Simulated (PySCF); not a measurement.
Static polarisabilities and like-pair C6 coefficients by linear response at CAM-B3LYP/def2-SVPD (PySCF, frozen core in the response, non-relativistic, gas phase), PBE0-D3(BJ)/def2-SVP geometries, one conformer each; atomic units unless stated.

| label | species | α | C6 |
| --- | --- | --- | --- |
| P | `N#C/C=C/c1ccccc1` | 119.6 | 4590 |
| Q | `C#CC#CCN1C=CC=C1` | 115.7 | 4640 |
| R | `Clc1cc[o+]cc1` | 68.5 | 1829 |
| S | `N#Cc1ccc2c(c1)CC2` | 106.9 | 4196 |
| T | `C[P+](C)(C)[B-](F)(F)F` | 76.9 | 2664 |

Problem. Estimate the unlike-pair coefficients by the rule C6(AB) = 2·C6(AA)·C6(BB) / [C6(AA)·αB/αA + C6(BB)·αA/αB], and compare with the geometric mean, for PQ, PR, PS, PT, QR, QS, RS and RT.

Solution. 
```
pair  combination rule  geometric mean  ratio
  PQ              4611            4615  0.999
  PR              2883            2897  0.995
  PS              4378            4388  0.998
  PT              3447            3497  0.986
  QR              2908            2913  0.998
  QS              4410            4412  1.000
  RS              2769            2770  1.000
  RT              2201            2207  0.997
```

The rule is exact for one-pole polarisabilities and never exceeds the geometric mean; the two meet where both partners have the same effective excitation energy. These unlike-pair values are estimates, not computed integrals.

Cost: 5 timed runs behind this (TDDFT CAM-B3LYP/def2-SVPD; inputs of 11 to 17 atoms) took 21 s to 4.6 min of wall time each (median 84 s), on one thread of AMD EPYC 7B13 or Arm Neoverse V1 (where recorded). Some hosts were shared with other jobs.
